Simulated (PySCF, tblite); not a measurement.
Isomers of C5H14N2Si. Method: GFN2-xTB as coded in tblite; computed harmonic values from a numerical Hessian at the method's own geometry, unscaled. Errors from tens to a few hundred cm⁻¹ against measured bands are possible. Modes of hydrogen on silicon can be 10 to 20 % off. One conformer each.

Electronic energies: PBE0/pcSseg-1 single points on the GFN2-xTB geometries (PySCF, gas phase).

```csv
SMILES,"electronic energy, lowest = 0 (kJ/mol)"
CN(C)[Si@H]1CCN1C,55.1
C=N[SiH2][C@@H](C)CNC,164.6
[H]/N=C/[C@@](C)(NC)[SiH2]C,155.5
CN1CCN(C)[SiH]1C,0.0
```

Question: How do GFN2-xTB zero-point energies change the relative energies?

Answer: 
| SMILES | ZPE (kJ/mol) | of it from modes above 1550 cm⁻¹ | electronic (kJ/mol) | with ZPE, lowest = 0 (kJ/mol) | lowest mode (cm⁻¹) | rings |
| --- | --- | --- | --- | --- | --- | --- |
| CN1CCN(C)[SiH]1C | 491.0 | 242.0 | 0.0 | 0.0 | 67 | 1 |
| CN(C)[Si@H]1CCN1C | 490.9 | 243.0 | 55.1 | 54.9 | 41 | 1 |
| [H]/N=C/[C@@](C)(NC)[SiH2]C | 478.7 | 255.8 | 155.5 | 143.1 | 56 | 0 |
| C=N[SiH2][C@@H](C)CNC | 479.8 | 250.8 | 164.6 | 153.3 | 27 | 0 |

The zero-point energies span 12.3 kJ/mol, from `[H]/N=C/[C@@](C)(NC)[SiH2]C` to `CN1CCN(C)[SiH]1C`. The order is unchanged.

Question: And how do the electronic energies of GFN2-xTB itself compare?

Answer: `CN1CCN(C)[SiH]1C` 0.0; `CN(C)[Si@H]1CCN1C` 62.9; `[H]/N=C/[C@@](C)(NC)[SiH2]C` 249.2; `C=N[SiH2][C@@H](C)CNC` 200.7 kJ/mol, lowest = 0. Against the energies above, taken from the same isomer `CN1CCN(C)[SiH]1C`, the largest difference is 93.7 kJ/mol.

Question: What do entropy and thermal enthalpy add at 298.15 K and 1 bar (rigid rotor, harmonic oscillator, one conformer each)?

Answer: 
```tsv
SMILES	point group	symmetry number	S (J/(mol K))	H − H(0) (kJ/mol)	ZPE + H − H(0) − TS (kJ/mol)
CN1CCN(C)[SiH]1C	C1	1	425.3	31.51	395.7
CN(C)[Si@H]1CCN1C	C1	1	429.9	31.75	394.5
[H]/N=C/[C@@](C)(NC)[SiH2]C	C1	1	439.9	33.61	381.1
C=N[SiH2][C@@H](C)CNC	C1	1	446.4	33.20	379.9
```

Wall-clock times with 22 atoms in the input: PBE0/pcSseg-1 NMR shielding in PySCF (4 runs), 39 to 95 s each. They ran on one thread of various Arm Neoverse processors. Each time covers all that its run computed. The hosts were shared with other jobs.
